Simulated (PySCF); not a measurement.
CH3Cl2NSi2. Atoms are numbered in the order given.

```xyz
9

Cl     1.4261    -0.1192     1.6782
Si     0.2299     0.0200     0.0000
Cl     1.4261    -0.1192    -1.6782
N     -0.7369     1.5349     0.0000
C     -1.9423     1.0729     0.0000
Si    -1.9351    -0.8676     0.0000
H     -2.7985     1.7749     0.0000
H     -2.5013    -1.5188    -1.2175
H     -2.5013    -1.5188     1.2175
```

The structure is a stationary point at B3LYP-D3(BJ)/def2-SVP. This is a generated structure with no PubChem entry under its InChIKey; it may be hypothetical.

Calculation: PBE/def2-TZVP run with PySCF.

ESP charges are fitted to the potential on shells at 1.4 to 2.0 van der Waals radii. Atomic charges (e):

```tsv
atom	meta-Löwdin	Löwdin	ESP fit	IAO
Cl1	-0.25	0.26	-0.07	-0.27
Si2	0.78	-0.50	0.23	0.88
Cl3	-0.25	0.26	-0.07	-0.27
N4	-0.42	0.02	-0.39	-0.50
C5	-0.13	-0.32	0.22	-0.19
Si6	0.24	0.21	0.02	0.34
H7	0.12	0.12	0.06	0.15
H8	-0.05	-0.02	0.00	-0.08
H9	-0.05	-0.02	0.00	-0.08
```

Computed Mayer and Wiberg (Löwdin basis) orders of the bonds:
| bond | Mayer | Wiberg |
|---|---|---|
| Cl1–Si2 | 1.18 | 1.85 |
| Si2–Cl3 | 1.18 | 1.85 |
| Si2–N4 | 1.01 | 1.20 |
| N4–C5 | 1.85 | 2.29 |
| Si2–Si6 | 0.90 | 1.02 |
| C5–Si6 | 0.91 | 1.10 |
| C5–H7 | 0.89 | 0.88 |
| Si6–H8 | 0.92 | 0.93 |
| Si6–H9 | 0.92 | 0.93 |
